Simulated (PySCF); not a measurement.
Predicted microwave data (CAM-B3LYP/def2-SVPD in PySCF (dipole) on a GFN2-xTB geometry, gas phase) for one isomer of C6H4O4:

```
Rotational constants : A = 3490, B = 826.1, C = 706.1 MHz
Dipole components    : |μa| = 4.81 D, |μb| = 4.75 D, |μc| = 0.89 D
Inertial defect      : -40.89 u·Å²
κ                    : -0.91
```

Problem. Which structure is it? (One computed conformer of each.)
A. `[CH3:1][C:2](=[O:3])[O:4][c:5]1[cH:6][c:7](=[O:8])[c:9]1=[O:10]` with C1–C2–O4–C5 166°, C2–O4–C5–C6 156°
B. `[O:1]=[C:2]([OH:3])[c:4]1[cH:5][c:6](=[O:7])[cH:8][cH:9][o:10]1` with O1–C2–O3–H 0°, O1–C2–C4–C5 0°

Solution. A. It is CC(=O)Oc1cc(=O)c1=O, a near-prolate asymmetric top, point group C1. The candidates at the same level (rigid rotor, commonest isotopes):

```tsv
SMILES	A (MHz)	B (MHz)	C (MHz)	μa (D)	μb (D)	μc (D)	Δ (u·Å²)	point group	rotor
CC(=O)Oc1cc(=O)c1=O	3490	826.1	706.1	4.81	4.75	0.89	-40.89	C1	near-prolate asymmetric top
O=C(O)c1cc(=O)cco1	2859	977.6	728.5	2.57	4.27	0.00	0.00	Cs	asymmetric top
```

`O=C(O)c1cc(=O)cco1` has B 18 % too high. No structure here is proved a minimum.

Run times: of two timed runs behind this (TDDFT CAM-B3LYP/def2-SVPD; inputs of 14 atoms), the shorter took 92 s of wall time and the longer 4.6 min, on one thread of Arm Neoverse V1 or Intel Xeon at 2.5 GHz. The hosts were shared with other jobs, which can slow a run.
